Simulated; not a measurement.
Results of a calculation; reference values are marked as such.
Rg, configuration [Hg] 5f14 6p4 6d10 7s1 6f2 (a chosen configuration; the ground configuration is not known). Level of theory: scalar-relativistic Kohn-Sham, PBE, spin-polarised, spherical densities, point nucleus; open shells are filled with parallel spins first (spin-orbit coupling, left out, can overturn this in heavy ions) (a radial shooting solver on a logarithmic mesh with Libxc functionals).

Unscreened Slater integrals over Kohn-Sham orbitals (hartree). They are taken over the spin-up orbitals.

integral,value
"F0(6f,6f)",0.090737
"F2(6f,6f)",0.048403
"F4(6f,6f)",0.031871
"F6(6f,6f)",0.023449
"F0(6f,7s)",0.11700
"G3(6f,7s)",0.0035654
"F0(6f,6d)",0.11736
"F2(6f,6d)",0.0091433
"F4(6f,6d)",0.0024756
"G1(6f,6d)",0.0026281
"G3(6f,6d)",0.0015503
"G5(6f,6d)",0.0010777
"F0(6f,6p)",0.11754
"F2(6f,6p)",0.0050037
"G2(6f,6p)",0.00046002
"G4(6f,6p)",0.00032023
"F0(7s,7s)",0.40372
"F0(7s,6d)",0.45290
"G2(7s,6d)",0.15746
"F0(7s,6p)",0.48571
"G1(7s,6p)",0.059455
"F0(6d,6d)",0.54989
"F2(6d,6d)",0.29444
"F4(6d,6d)",0.19819
"F0(6d,6p)",0.62676
"F2(6d,6p)",0.31091
"G1(6d,6p)",0.35001
"G3(6d,6p)",0.22133
"F0(6p,6p)",0.76281
"F2(6p,6p)",0.41886

Derived for the open shells (J is the average intra-shell exchange parameter used in DFT+U). 6p: J = F2/5 = 0.08377 hartree. 6f: F4/F2 = 0.658, F6/F2 = 0.484, J = (286 F2 + 195 F4 + 250 F6)/6435 = 0.004028 hartree.

Timing: the calculation behind this took 0.61 s (wall time) on one thread (processor not recorded).
